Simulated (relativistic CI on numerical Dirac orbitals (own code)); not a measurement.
## How well does a small relativistic CI reproduce N²⁺?

Computed by Dirac-Coulomb-Breit CI, orbitals from a KLI potential per configuration, model QED (radiative potential, 1s self-energy scaled to tabulated hydrogen-like ionisation energies), valence Slater integrals scaled by 0.85, P86 correlation estimate, and configurations built on the next ion tied to the tabulated ionisation energy (semi-empirical) (own radial code, finite nucleus).

Configuration list (outside the closed core 1s2): 2s2 2p, 2s2 3s, 2s2 3p, 2s2 3d, 2s2 4s, 2s 2p2, 2p3, 2p2 3s, 2s 2p 3s, 2s2 4p, 2s2 4d, 2s2 4f, 2p2 3p, 2s 2p 3p, 2p2 3d, 2s 2p 3d, 2s 3s2, 2s 2p 4s, 2s 2p 4p, 2s 3s 3p, 2s 2p 4d, 2s 2p 4f, 2s 3s 3d, 2s 3p2. Levels of other configurations are missing.

| Configuration | Term (tabulated) | J | Measured (cm⁻¹) | Computed | Error | Purity (%) |
| --- | --- | --- | --- | --- | --- | --- |
| 2s2 2p | 2P° | 1/2 | 0.0 | 0 | 0 | 96 |
| 2s2 2p | 2P° | 3/2 | 174.4 | 169 | -5 | 96 |
| 2s 2p2 | 4P | 3/2 | 57246.8 | 58148 | 901 | 100 |
| 2s 2p2 | 4P | 5/2 | 57327.9 | 58224 | 896 | 100 |
| 2s 2p2 | 2D | 5/2 | 101023.9 | 102905 | 1881 | 99 |
| 2s 2p2 | 2D | 3/2 | 101030.6 | 102914 | 1883 | 99 |
| 2s 2p2 | 2S | 1/2 | 131004.3 | 128726 | -2279 | 99 |
| 2s 2p2 | 2P | 1/2 | 145875.7 | 145057 | -819 | 99 |
| 2s 2p2 | 2P | 3/2 | 145985.8 | 145163 | -823 | 99 |
| 2p3 | 4S° | 3/2 | 186797.1 | 189479 | 2682 | 100 |
| 2p3 | 2D° | 5/2 | 203074.6 | 210169 | 7094 | 97 |
| 2p3 | 2D° | 3/2 | 203088.9 | 210186 | 7097 | 97 |
| 2s2 3s | 2S | 1/2 | 221302.2 | 208205 | -13098 | 94 |
| 2p3 | 2P° | 1/2 | 230404.3 | 235075 | 4671 | 87 |
| 2p3 | 2P° | 3/2 | 230408.6 | 235078 | 4670 | 86 |
| 2s2 3p | 2P° | 1/2 | 245665.4 | 233553 | -12112 | 86 |
| 2s2 3p | 2P° | 3/2 | 245701.3 | 233588 | -12113 | 86 |
| 2s2 3d | 2D | 3/2 | 267238.4 | 254901 | -12337 | 94 |
| 2s2 3d | 2D | 5/2 | 267244.0 | 254906 | -12338 | 94 |
| 2s 2p 3s | 4P° | 1/2 | 287529.4 | 286845 | -684 | 99 |
| 2s 2p 3s | 4P° | 3/2 | 287591.5 | 286905 | -686 | 99 |
| 2s 2p 3s | 4P° | 5/2 | 287706.9 | 287018 | -689 | 99 |
| 2s 2p 3s | 2P° | 1/2 | 297151.2 | 296363 | -789 | 91 |
| 2s 2p 3s | 2P° | 3/2 | 297264.4 | 296478 | -786 | 91 |
| 2s2 4s | 2S | 1/2 | 301082.6 | 301475 | 392 | 99 |
| 2s 2p 3p | 2P | 1/2 | 309131.2 | 309941 | 809 | 94 |
| 2s 2p 3p | 2P | 3/2 | 309185.2 | 309987 | 802 | 95 |
| 2s 2p 3p | 4D | 1/2 | 309656.2 | 309656 | -1 | 96 |
| 2s 2p 3p | 4D | 3/2 | 309691.8 | 309696 | 5 | 98 |
| 2s 2p 3p | 4D | 5/2 | 309753.5 | 309766 | 12 | 99 |
| 2s 2p 3p | 4D | 7/2 | 309849.8 | 309861 | 11 | 99 |
| 2s2 4p | 2P° | 1/2 | 311690.3 | 312031 | 341 | 94 |
| 2s2 4p | 2P° | 3/2 | 311715.2 | 312053 | 338 | 94 |
| 2s 2p 3p | 4S | 3/2 | 314217.3 | 313285 | -932 | 100 |
| 2s 2p 3p | 4P | 3/2 | 317336.2 | 316291 | -1046 | 99 |
| 2s 2p 3p | 4P | 5/2 | 317395.2 | 316349 | -1046 | 99 |
| 2s2 4d | 2D † | 3/2 | 317747.7 | 318165 | 417 | 61 |
| 2s2 4d | 2D † | 5/2 | 317779.5 | 318214 | 435 | 64 |
| 2s2 4f | 2F° | 5/2 | 320287.2 | 320490 | 203 | 99 |
| 2s2 4f | 2F° | 7/2 | 320288.3 | 320490 | 202 | 99 |
| 2s 2p 3p | 2D † | 3/2 | 320978.2 | 320251 | -727 | 60 |
| 2s 2p 3p | 2D † | 5/2 | 321066.8 | 320318 | -749 | 63 |
| 2s 2p 3p | 2S | 1/2 | 327058.0 | 325686 | -1372 | 97 |
| 2s 2p 3d | 4F° | 5/2 | 330266.5 | 330202 | -65 | 100 |
| 2s 2p 3d | 4F° | 7/2 | 330318.5 | 330252 | -67 | 100 |
| 2s 2p 3d | 4F° | 9/2 | 330389.9 | 330321 | -69 | 100 |
| 2s 2p 3d | 4D° | 1/2 | 332791.3 | 332601 | -190 | 99 |
| 2s 2p 3d | 4D° | 3/2 | 332804.4 | 332614 | -190 | 99 |
| 2s 2p 3d | 4D° | 5/2 | 332826.0 | 332635 | -191 | 99 |
| 2s 2p 3d | 4D° | 7/2 | 332854.0 | 332662 | -192 | 99 |
| 2s 2p 3d | 4P° | 5/2 | 336206.9 | 334820 | -1386 | 97 |
| 2s 2p 3d | 4P° | 3/2 | 336261.6 | 334881 | -1381 | 98 |
| 2s 2p 3d | 4P° | 1/2 | 336296.6 | 334918 | -1379 | 99 |
| 2s 2p 3d | 2F° | 5/2 | 339744.6 | 340210 | 466 | 99 |
| 2s 2p 3d | 2F° | 7/2 | 339855.5 | 340320 | 465 | 99 |
| 2s 2p 3d | 2P° | 3/2 | 342691.5 | 342308 | -384 | 95 |
| 2s 2p 3d | 2P° | 1/2 | 342762.5 | 342378 | -384 | 95 |
| 2s 2p 3s | 2P° | 1/2 | 353440.6 | 351978 | -1462 | 95 |
| 2s 2p 3s | 2P° | 3/2 | 353442.5 | 351984 | -1459 | 95 |
| 2s 2p 4s | 4P° | 1/2 | 368514.4 | 368641 | 127 | 99 |

Measured levels from Moore, Selected Tables of Atomic Spectra, NSRDS-NBS 3, section 5; pairs were made by configuration, J and term (by the parent term or in order of energy where a name repeats, and in order of energy where the table uses no LS term). Purity is the weight of the leading LS term in the computed level. The table was read from a scan.

Mean error of the excited levels by configuration (cm⁻¹): 2s2 2p -5; 2s 2p2 235; 2p3 5243; 2s2 3s -13098; 2s2 3p -12113; 2s2 3d -12338; 2s 2p 3s -937; 2s2 4s 392; 2s 2p 3p -353 (-276 without †); 2s2 4p 339; 2s2 4d 426 †; 2s2 4f 202; 2s 2p 3d -353; 2s 2p 4s 127. Over the 59 excited levels shown the mean absolute error is 2051 cm⁻¹ and the largest 13098, and the median relative error of those above 1,000 cm⁻¹ is 0.26 %. Of these pairs 4 are doubtful; for the other 55 the mean difference is 2158 cm⁻¹ and the largest 13098. Even a pair in which no doubt was found can be wrongly paired or wrongly tabulated, most likely where its miss stands apart from the others of its configuration. Up to 368514 cm⁻¹ the extract of the source used here holds 69 excited levels; those that are not shown can miss by more.

† marks a pair whose pairing or tabulated value may be wrong. The reason is a purity under 70 % in a level that the table gives with an LS term.

Configurations that consist of the next ion and one excited electron were tied to the ionisation energy of NIST ASD (47.4453 ± 0.0025 eV, semi-empirical).

Time and hardware: the calculation behind this took 1.5 s on one thread (processor not recorded).
